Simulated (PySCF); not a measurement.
Cost against size for one kind of job: GIAO PBE0/pcSseg-1 NMR shielding, non-relativistic, gas phase in PySCF; work: shieldings, ring-centre shieldings, charges and field gradients. Hardware: Arm Neoverse N1, one thread (shared host). The host was shared with other jobs, so the times are rough. Peak memory is the resident size of the whole Python process, interpreter and libraries included.

```
           species (SMILES)  atoms  electrons  basis functions  SCF cycles  wall time  peak memory
            N[SiH](N)C1=CC1     14         54              149          13       29 s     0.71 GiB
             C=C1CN[Si@H]1N     14         54              149          14       30 s     0.78 GiB
             C=C1COC[C@H]1F     14         54              154          14       31 s     0.72 GiB
     BrC1=CC=[CH][GeH2][O]1     12        104              192          13          ?            ?
            C[AsH]B1COC=CO1     16         86              200          12       58 s      1.0 GiB
N[SiH2]O[Si@@H]1C=C[SiH2]N1     18         86              207          14       72 s     0.93 GiB
       BC1=C[SiH2]C(SC)=CC1     20         82              222          14       92 s      1.1 GiB
          CC#CB1CC[SiH2]CS1     20         82              222          14       79 s      1.1 GiB
  C#CC1=COCC[C@H](F)[SiH2]1     19         82              222          15       87 s      1.1 GiB
  C#C[C@@H]1B[Si@@H](SC)CC1     20         82              222          14          ?            ?
```

Question: Estimate the withheld figures.

Answer: `BrC1=CC=[CH][GeH2][O]1`: 61 s, 1.0 GiB; `C#C[C@@H]1B[Si@@H](SC)CC1`: 90 s, 0.98 GiB.
